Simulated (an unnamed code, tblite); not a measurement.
Cost and result up the ladder for Co(OMe)2 (C2H6CoO2) (11 atoms). Charge 0, multiplicity 4. Geometry: r2SCAN-D4/def2-SVP.

```xyz
11

Co    0.0270   -0.0154    0.0245
O     0.0089   -1.4641   -0.8732
C    -0.0314   -2.6193   -1.6172
H    -0.0200   -2.4036   -2.7048
H    -0.9475   -3.2074   -1.4065
H     0.8382   -3.2722   -1.4002
O     0.0361    1.4381    0.9146
C     0.0246    2.6232    1.6111
H    -0.8549    3.2436    1.3448
H     0.9308    3.2267    1.4012
H    -0.0120    2.4504    2.7058
```

The unnamed code on 4 threads of AMD EPYC 9R14 on a shared host; xTB runs through tblite. Times are rough, summed over both states, and most runs start from the orbitals of an earlier one. PBE0-D4/def2-TZVP serves as the yardstick here, not as an exact answer. Differences are given only for rows in sets of like size (and for xTB, whose basis is part of the method), since another set adds its own error. The other state is a quintet, and no other spin of it was run.

The xTB rows come from tblite. Correlated methods freeze 9 core orbitals; core or outer-core shells of Co are correlated, in sets that lack core-valence functions. The rows differ in basis, and correlated rows in double-zeta sets carry the largest basis error. In CCSD on the charge 1 quintet the largest single amplitude is 0.22, so its Hartree–Fock determinant may place the open shell otherwise than the density functionals do.

Correlated methods converge slowly with the basis, most of all in double-zeta sets.

Raw xTB energies of ions are shifted by several eV, and xTB has no spin-polarisation term.

```json
{"level": "GFN2-xTB", "functions": "31", "wall time": "–", "vertical IE (eV)": "13.25", "difference from PBE0-D4/def2-TZVP (eV)": "4.93"}
{"level": "GFN1-xTB", "functions": "37", "wall time": "–", "vertical IE (eV)": "15.05", "difference from PBE0-D4/def2-TZVP (eV)": "6.73"}
{"level": "r2SCAN-D4/def2-TZVP", "functions": "205", "wall time": "40 s", "vertical IE (eV)": "7.99", "difference from PBE0-D4/def2-TZVP (eV)": "-0.34"}
{"level": "PBE-D4/def2-TZVP (with forces)", "functions": "205", "wall time": "51 s", "vertical IE (eV)": "8.02", "difference from PBE0-D4/def2-TZVP (eV)": "-0.31"}
{"level": "PBE0-D4/def2-TZVP (with forces)", "functions": "205", "wall time": "98 s", "vertical IE (eV)": "8.32", "difference from PBE0-D4/def2-TZVP (eV)": "0.00"}
{"level": "CCSD(T)/def2-SVP", "functions": "117", "wall time": "1.8 min", "vertical IE (eV)": "8.08", "difference from PBE0-D4/def2-TZVP (eV)": "–"}
```
